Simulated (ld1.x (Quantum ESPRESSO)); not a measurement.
The numbers below are computed, except where a source is named.
**Pseudopotentials across the periodic table**

Generated with ld1.x 7.5 (TM, RRKJ, ultrasoft, PAW), atompaw 4.2 or ONCVPSP 4.0.1. The cutoff is in Ry: for ld1.x and atompaw files where the sum of valence levels is converged to 10 mRy in a Bessel basis, for ONCV files where the hardest occupied wave has 1 mHa per electron of residual kinetic energy. The error is the largest all-electron minus pseudo excitation energy over each file’s own four to seven test configurations (ionisations up to +4, promotions, holes and added fractions of an electron), all of which were solved. The labels leave out finer settings (local radius, basis sizes, second energies), which also bear on the numbers. Spin-polarised tests are not counted. The rows are a selection from randomly drawn settings: files with unsolved tests, undetermined cutoffs or missed reference levels are left out.

```csv
element,potential,cutoff (Ry),largest error (meV),bound ghosts
As,"ultrasoft, LDA (PZ), scalar-relativistic, rc 1.85/1.65/1.50 (spd), local smoothed, core correction yes, reference 4s1.75 4p3.25",8,-32,none
Ta,"ultrasoft, LDA (PZ), scalar-relativistic, rc 3.00/3.05/2.50 (spd), local smoothed, core correction no, reference 5d4 6s1 6p0",15,-136,none
Pa,"TM semilocal, PBE, scalar-relativistic, rc 3.35/4.20/2.55/1.42 (spdf), local d, core correction no, reference 5f2 6d1 7s0 7p0",100,+525,none
```

Problem. Fill in the row for Pt: ultrasoft, LDA (PZ), fully relativistic, rc 2.75/2.85/1.55 (spd), local smoothed, core correction yes, reference 5d9 6s0 6p0.

Solution. cutoff 45 Ry, largest error -677 meV, bound ghosts: none.

Problem. Fill in the row for W: TM semilocal, LDA (PZ), scalar-relativistic, rc 2.00/3.05/2.00 (spd), local s, core correction yes, reference 5d4 6s2 6p0.

Solution. cutoff 30 Ry, largest error -626 meV, bound ghosts: none.

Problem. Fill in the row for S: RRKJ, PBE, non-relativistic, rc 1.15/1.15/1.15 (spd), local s, core correction yes, reference 3s2 3p3.5.

Solution. cutoff 90 Ry, largest error +69 meV, bound ghosts: none.

Run times: 6 timed runs behind this took 0.62 to 3.2 s of wall time each (median 1.7 s), on one thread (processor not recorded).
